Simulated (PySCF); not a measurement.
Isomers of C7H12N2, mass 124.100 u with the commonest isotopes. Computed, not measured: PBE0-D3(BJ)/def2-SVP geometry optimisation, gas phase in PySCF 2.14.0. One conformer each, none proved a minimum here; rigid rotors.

**Question.** Order these by rotational constant A, largest first.
A. `[H]/[N:9]=[CH:8]/[CH2:7]/[CH:6]=[C:4](\[CH2:3][N:2]=[CH2:1])[CH3:5]` with C1–N2–C3–C4 124°, N2–C3–C4–C5 61°, C4–C6–C7–C8 80°, C6–C7–C8–N9 -116°
B. `[CH:1]#[C:2][CH2:3][NH:4]/[N:5]=[C:6](/[CH3:7])[CH2:8][CH3:9]` with C2–C3–N4–N5 -77°, C3–N4–N5–C6 158°, N5–C6–C8–C9 -83°
C. `CC(C)(C)c1cn[nH]c1`
D. `[CH2:1]=[CH:2][C@H:3]1[CH:4]=[N:5][N:6]([CH2:7][CH3:8])[CH2:9]1` with C1–C2–C3–C4 120°, N5–N6–C7–C8 -68°, C2–C3–C4–N5 101°, C4–N5–N6–C7 157°, N5–N6–C9–C3 -26°, C2–C3–C9–N6 -92°
E. `[CH2:1]=[CH:2][N:3]1[CH2:4][CH2:5][CH2:6][N:7]1[CH:8]=[CH2:9]` with C1–C2–N3–C4 -23°, C6–N7–C8–C9 138°, C2–N3–C4–C5 -145°, N3–C4–C5–C6 23°, C4–C5–C6–N7 -37°, C5–C6–N7–C8 -91°

**Answer.** D (4595 MHz), C (3115 MHz), B (2373 MHz), E (2177 MHz), A (1865 MHz).

**Question.** Order these by rotational constant C, smallest first.
A. `[CH2:1]=[CH:2][N:3]1[CH2:4][CH2:5][CH2:6][N:7]1[CH:8]=[CH2:9]` with C1–C2–N3–C4 -23°, C6–N7–C8–C9 138°, C2–N3–C4–C5 -145°, N3–C4–C5–C6 23°, C4–C5–C6–N7 -37°, C5–C6–N7–C8 -91°
B. `CC(C)(C)c1cn[nH]c1`
C. `[CH:1]#[C:2][CH2:3][NH:4]/[N:5]=[C:6](/[CH3:7])[CH2:8][CH3:9]` with C2–C3–N4–N5 -77°, C3–N4–N5–C6 158°, N5–C6–C8–C9 -83°
D. `[H]/[N:9]=[CH:8]/[CH2:7]/[CH:6]=[C:4](\[CH2:3][N:2]=[CH2:1])[CH3:5]` with C1–N2–C3–C4 124°, N2–C3–C4–C5 61°, C4–C6–C7–C8 80°, C6–C7–C8–N9 -116°

**Answer.** C (833.7 MHz), D (877.7 MHz), B (1053 MHz), A (1113 MHz).

**Question.** Order these by dipole moment, largest first.
A. `[CH2:1]=[CH:2][N:3]1[CH2:4][CH2:5][CH2:6][N:7]1[CH:8]=[CH2:9]` with C1–C2–N3–C4 -23°, C6–N7–C8–C9 138°, C2–N3–C4–C5 -145°, N3–C4–C5–C6 23°, C4–C5–C6–N7 -37°, C5–C6–N7–C8 -91°
B. `[CH:1]#[C:2][CH2:3][NH:4]/[N:5]=[C:6](/[CH3:7])[CH2:8][CH3:9]` with C2–C3–N4–N5 -77°, C3–N4–N5–C6 158°, N5–C6–C8–C9 -83°
C. `CC(C)(C)c1cn[nH]c1`
D. `[H]/[N:9]=[CH:8]/[CH2:7]/[CH:6]=[C:4](\[CH2:3][N:2]=[CH2:1])[CH3:5]` with C1–N2–C3–C4 124°, N2–C3–C4–C5 61°, C4–C6–C7–C8 80°, C6–C7–C8–N9 -116°

**Answer.** A (2.46 D), C (2.26 D), B (1.88 D), D (1.58 D).

```json
{"SMILES": "C#CCN/N=C(/C)CC", "point group": "C1", "Ia (u·Å²)": "212.93", "Ib (u·Å²)": "547.04", "Ic (u·Å²)": "606.20", "κ": "-0.88", "μa (D)": "0.66", "μb (D)": "1.67", "μc (D)": "0.57"}
{"SMILES": "C=CN1CCCN1C=C", "point group": "C1", "Ia (u·Å²)": "232.17", "Ib (u·Å²)": "325.15", "Ic (u·Å²)": "454.15", "κ": "-0.17", "μa (D)": "1.32", "μb (D)": "2.08", "μc (D)": "0.06"}
{"SMILES": "C=C[C@H]1C=NN(CC)C1", "point group": "C1", "Ia (u·Å²)": "109.99", "Ib (u·Å²)": "560.22", "Ic (u·Å²)": "595.09", "κ": "-0.97", "μa (D)": "0.22", "μb (D)": "1.50", "μc (D)": "0.94"}
{"SMILES": "CC(C)(C)c1cn[nH]c1", "point group": "Cs", "Ia (u·Å²)": "162.23", "Ib (u·Å²)": "428.51", "Ic (u·Å²)": "480.16", "κ": "-0.88", "μa (D)": "0.53", "μb (D)": "2.19", "μc (D)": "0.00"}
{"SMILES": "[H]/N=C/C/C=C(/C)CN=C", "point group": "C1", "Ia (u·Å²)": "270.97", "Ib (u·Å²)": "365.75", "Ic (u·Å²)": "575.80", "κ": "0.02", "μa (D)": "1.14", "μb (D)": "0.76", "μc (D)": "0.80"}
```

Timing: 5 timed runs behind this (PBE0-D3(BJ)/def2-SVP geometry optimisation; inputs of 21 atoms) took 1.8 to 3.1 min of wall time each (median 2.9 min), on one thread of various Arm Neoverse and Intel Xeon processors (where recorded). Some hosts were shared, so the times are rough.
